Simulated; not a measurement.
Program: an electronic-structure code.

Input:

```yaml
crystal:
  periodic: [false, false, false]
  atoms:
    - { symbol: C, position_ang: [-0.504838, -2.515395, 0.504865] }
    - { symbol: C, position_ang: [-0.495445, -2.025748, -0.72251] }
    - { symbol: Si, position_ang: [0.624151, -0.683693, -1.332194] }
    - { symbol: Si, position_ang: [-0.054578, 1.328136, -0.779716] }
    - { symbol: C, position_ang: [-0.144648, 1.552986, 1.109467] }
    - { symbol: O, position_ang: [-0.534272, 2.864048, 1.65677] }
    - { symbol: H, position_ang: [0.269039, -2.174812, 1.27274] }
    - { symbol: H, position_ang: [-1.175499, -3.284483, 0.839727] }
    - { symbol: H, position_ang: [-1.350672, -2.261088, -1.351353] }
    - { symbol: H, position_ang: [0.866187, -0.635226, -2.776923] }
    - { symbol: H, position_ang: [1.972884, -0.856668, -0.680126] }
    - { symbol: H, position_ang: [0.876859, 2.331721, -1.385865] }
    - { symbol: H, position_ang: [-1.406425, 1.51025, -1.247229] }
    - { symbol: H, position_ang: [-0.882105, 0.84063, 1.574144] }
    - { symbol: H, position_ang: [0.807658, 1.280143, 1.55618] }
    - { symbol: H, position_ang: [0.252638, 3.531776, 1.550347] }
magnetization:
  spin_polarized: true
  initial_magnetization: 1
basis:
  gaussian: { orbitals: STO-3G }
hamiltonian:
  xc: pbe0
  dispersion: d4
md:
  timestep: 0.25
  n_steps: 25
  ensemble: nvt_langevin
  temperature: 700.0
  initial_velocities: maxwell_boltzmann
  seed: 606616
  friction: 0.001
scf:
  lower_state_search: "off"
```

Run as:

```bash
$ dft run input.yaml --threads 1 --pin off --max-ram 2048MiB --backend cpu --events-out ev --progress --plain --runs-dir out
```

Does this input run?

The input was rejected before any iteration.

```
Error: a molecule whose nuclei and cores have a total charge of 64 cannot have a net charge of 0 together with 1 unpaired electrons
```

Timing: the PBE0-D4/STO-3G dynamics run behind this (16 atoms in its input) lasted 0.04 s of wall time on one thread of Intel Xeon Platinum 8259CL (Skylake/Cascade Lake), with a peak memory of 0.057 GiB. The host was shared with other jobs. The program was a development build.
